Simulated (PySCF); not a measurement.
# Ionisation energy of Fm⁵⁵⁺ by level of theory

Fm⁵⁵⁺ [Kr] 4d9 (2D) → Fm⁵⁶⁺ [Kr] 4d8 (3F), as a difference of total energies. Calculation: PySCF 2.14, in an even-tempered Gaussian basis (18 s from 7.7 bohr⁻², ratio 2.5; 14 p from 10 bohr⁻², ratio 2.5; 8 d from 10 bohr⁻², ratio 2.5; 4 f from 49 bohr⁻², ratio 2.7; 3 g from 73 bohr⁻², ratio 2.7); scalar relativity by spin-free X2C-1e. Correlated levels: outer shells: [Ar] 3d10 frozen; virtual orbitals above 40 to 60 times the deepest correlated orbital energy dropped. The calculations carry no spin-orbit coupling.

```csv
method,ionisation energy (eV)
UHF,3513.9
B97-3,3515.9
B2PLYP,3514.9
MP2 (outer shells),3514.5
SCS-MP2 (outer shells),3514.3
```

Spin-orbit coupling is strong in these open shells (close to jj coupling). The scalar numbers leave it out and a first-order estimate fails, so it can dominate the gap to the real levels.

Breit and QED terms and the two-electron picture change are absent.

For comparison: 3480 ± 5 eV (theoretical estimate listed by NIST; NIST Atomic Spectra Database, ionization energies).
